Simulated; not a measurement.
`BN(C)[SiH2]C` + `FBF` → `C[SiH2]B(F)F` + `BNC`  (formal exchange of groups at the Si–N bond)

Isolated molecules relaxed with PBE0-D4/def2-TZVP; ΔE leaves out vibrations. CCSD(T)/CBS adds triple-zeta CCSD(T) − MP2 to the extrapolated MP2 energy (def2 sets, frozen cores). This one scheme is used for every species. Functionals use def2-TZVPP. B3LYP here is the variant with VWN-RPA as its local correlation; programs differ in this. One conformer a species, not always the lowest.

`BN(C)[SiH2]C`:

Z-matrix (Å, degrees):
```
C
N 1 1.458
H 1 1.095 2 111.1
H 1 1.095 2 111.4 3 -120.1
H 1 1.090 2 109.8 3 120.0
Si 2 1.756 1 116.3 3 57.3
B 2 1.395 1 121.6 3 -123.0
C 6 1.865 2 111.3 1 65.9
H 6 1.491 2 107.6 1 -53.3
H 6 1.481 2 108.0 1 -171.9
H 7 1.200 2 119.4 1 0.1
H 7 1.198 2 119.3 1 -179.8
H 8 1.093 6 110.1 2 -179.5
H 8 1.093 6 110.9 2 60.9
H 8 1.092 6 111.6 2 -60.0
```

`FBF`:

```xyz
4

F     0.379   -0.774   -0.964
B    -0.039    0.002    0.010
F     0.852    0.725    0.648
H    -1.192    0.048    0.305
```

`C[SiH2]B(F)F`:

```xyz
10

C     0.140    1.191    0.904
Si   -0.423   -0.499    0.330
B     0.297   -0.954   -1.520
F     1.067   -0.122   -2.201
F     0.023   -2.101   -2.113
H    -0.201    1.966    0.215
H     1.230    1.239    0.953
H    -0.257    1.417    1.896
H     0.035   -1.563    1.268
H    -1.910   -0.575    0.267
```

`BNC`:

Z-matrix (Å, degrees):
```
C
N 1 1.444
H 1 1.090 2 109.0
H 1 1.094 2 111.6 3 119.5
H 1 1.094 2 111.6 3 -119.5
B 2 1.383 1 126.9 3 0.1
H 2 1.008 1 113.9 3 -179.9
H 6 1.197 2 118.8 1 180.0
H 6 1.199 2 118.9 1 -0.0
```

| level | ΔE (kcal/mol) |
| --- | --- |
| PBE0-D4 | 12.7 |
| B3LYP-D4 | 14.9 |
| ωB97M-V | 15.5 |
| PBE | 9.6 |
| HF/def2-TZVPP | 16.5 |
| SCS-MP2/def2-TZVPP | 17.9 |
| SCS-MP2/def2-QZVPP | 18.1 |
| HF/CBS(def2) | 16.9 |

Problem. What does CCSD(T)/CBS give? (An estimate is asked.)

Solution. The program gave: +16.1 kcal/mol. The listed levels differ from it by -3.4, -1.2, -0.6, -6.5, 0.4, 1.8, 2.0, 0.8 kcal/mol.

Largest T1 diagnostic among the species: 0.013.

From PBE to PBE0 (25 % exact exchange), in def2-TZVPP and without D4, ΔE moves by +1.8 kcal/mol. The D4 term adds +2.3 kcal/mol with B3LYP and +1.3 kcal/mol with PBE0; it sums over pairs of atoms, weighted by their polarisabilities, and B3LYP, whose exchange is more repulsive, gets the larger term.

CCSD(T)/CBS has its own doubt, a few kJ/mol and more with outer-core shells, so smaller differences from it don't rank the levels.

Wall times of runs on species here (4 to 15 atoms): PBE0-D4/def2-TZVPP single point (4 runs), 0.6 to 3.3 s each; B97M-V/def2-TZVPP single point (3 runs), 2.4 to 11 s each; wB97M-V/def2-TZVPP single point (4 runs), 2.9 to 12 s each; PBE0-D4/def2-TZVP relaxation (4 runs), 4.7 to 34 s each; PBE0-D4/def2-TZVP vibrational analysis (3 runs), 14 s to 3.4 min each; CCSD(T)/def2-TZVPP single point (4 runs), 4.1 s to 13 min each. They ran on 2 to 4 threads of Arm Neoverse V2 (where recorded). Some hosts were shared, and the program was a development build.
